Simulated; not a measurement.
Isolated molecules relaxed with PBE0-D4/def2-TZVP; ΔE leaves out vibrations. CBS: MP2 limit from def2 TZ/QZ plus the TZ coupled-cluster correction, frozen cores. Functionals use def2-TZVPP. B3LYP here is the variant with VWN-RPA as its local correlation; programs differ in this. One conformer a species, not always the lowest. Close contacts that the SMILES don't draw, and that count in the energies: O···B 1.65 Å in `BC(O)OC`.

Reaction (formal exchange of groups at a B–C bond): `BC[SiH3]` + `COC(N)O` → `BC(O)OC` + `NC[SiH3]`

```json
{"level": "r2SCAN-D4", "ΔE (kJ/mol)": "87.0"}
{"level": "B3LYP-D4", "ΔE (kJ/mol)": "87.4"}
{"level": "ωB97X-V", "ΔE (kJ/mol)": "90.5"}
{"level": "B2PLYP", "ΔE (kJ/mol)": "89.1"}
{"level": "r2SCAN", "ΔE (kJ/mol)": "86.9"}
{"level": "HF/def2-QZVPP", "ΔE (kJ/mol)": "125.6"}
{"level": "MP2/def2-QZVPP", "ΔE (kJ/mol)": "92.5"}
{"level": "CCSD/CBS(def2)", "ΔE (kJ/mol)": "98.1"}
```

Task: What does CCSD(T)/CBS give? (An estimate is asked.)

Result: The calculation gave: +92.1 kJ/mol. The listed levels differ from it by -5.1, -4.7, -1.6, -3.0, -5.2, 33.5, 0.4, 6.0 kJ/mol.

Largest T1 diagnostic among the species: 0.013.

In def2-TZVPP, CCSD(T) changes the Hartree–Fock value by −34.5 kJ/mol (the triples alone add −6.0 kJ/mol) and MP2 changes it by −33.6 kJ/mol. From PBE to PBE0 (25 % exact exchange), in def2-TZVPP and without D4, ΔE moves by +14.4 kJ/mol.

CCSD(T)/CBS has its own doubt, a few kJ/mol and more with outer-core shells, so smaller differences from it don't rank the levels.

Wall-clock times of runs on species here (10 to 12 atoms): PBE0-D4/def2-TZVPP single point (4 runs), 1.7 to 2.6 s each; r2SCAN-D4/def2-TZVPP single point (4 runs), 2.5 to 4.7 s each; PBE0-D4/def2-TZVP relaxation (4 runs), 15 to 36 s each; PBE0-D4/def2-TZVP vibrational analysis (3 runs), 81 s to 2.4 min each. They ran on 2 to 4 threads of various Arm Neoverse and Intel Xeon processors (where recorded). Some hosts were shared, and the program was a development build.
